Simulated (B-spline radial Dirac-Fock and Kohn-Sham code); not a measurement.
**Photoelectron lines of Sg³⁺ at 4520 eV**

System: seaborgium as Sg³⁺ in the configuration [Rn] 5f14 6d3 (predicted ground configuration).

Input file task.json (cfg lists n, l and occupation; rrms is the nuclear radius in fm):

```json
{"items": [{
  "Z": 106,
  "q": 3,
  "cfg": [[1, 0, 2], [2, 0, 2], [2, 1, 6], [3, 0, 2], [3, 1, 6], [3, 2, 10], [4, 0, 2], [4, 1, 6], [4, 2, 10], [4, 3, 14], [5, 0, 2], [5, 1, 6], [5, 2, 10], [5, 3, 14], [6, 0, 2], [6, 1, 6], [6, 2, 3]],
  "A": 269,
  "rrms": 5.9666,
  "do": ["binding", "quiet", "photo", "scan"],
  "hv": [38.4, 80, 236.0, 800, 2000, 2984.4, 4000, 4520.0, 5690.0, 6130.0, 8830.0, 46800.0, 80000, 100000, 123000.0, 200000]
}]}
```

Launch: `python xray_run.py task.json out`

The computed values come from a radial finite-basis atomic code: a relativistic central-field model (Hartree-Slater potential of the initial state, Latter tail, multipole expansion of the photon field, Dirac-Fock thresholds). The asymmetry parameter β is from the dipole term alone. Kinetic energies are from the vacuum level. Open shells are spread statistically over j, without multiplet splitting.

```
subshell  electrons  binding (eV)  kinetic (eV)  σ (kb)     β
      4s          2        2481.1        2038.9    6.66  1.27
   4p1/2          2        2255.5        2264.5    7.33  1.39
   4p3/2          4        1724.7        2795.3    26.7  1.34
   4d3/2          4        1375.2        3144.8    33.1  1.19
   4d5/2          6        1284.6        3235.4    45.4  1.35
   4f5/2          6         823.6        3696.4    24.2  1.09
   4f7/2          8         798.3        3721.7    29.5  1.07
      5s          2         637.9        3882.1    2.31  1.40
   5p1/2          2         540.0        3980.0    2.50  1.62
   5p3/2          4         397.9        4122.1    7.49  1.50
   5d3/2          4         253.9        4266.1    7.48  1.34
   5d5/2          6         232.9        4287.1    10.0  1.43
   5f5/2          6         66.38        4453.6    3.57  1.13
   5f7/2          8         62.77        4457.2    4.28  1.09
      6s          2         130.1        4389.9   0.534  1.42
   6p1/2          2         96.11        4423.9   0.509  1.66
   6p3/2          4         69.46        4450.5    1.28  1.52
   6d3/2        1.2         34.10        4485.9   0.232  1.36
   6d5/2        1.8         32.63        4487.4   0.300  1.46
```

Branching ratios of the spin-orbit partners (statistical value in brackets): 4p 3.65 (2.00), 4d 1.37 (1.50), 4f 1.22 (1.33), 5p 2.99 (2.00), 5d 1.34 (1.50), 5f 1.20 (1.33), 6p 2.52 (2.00), 6d 1.29 (1.50).
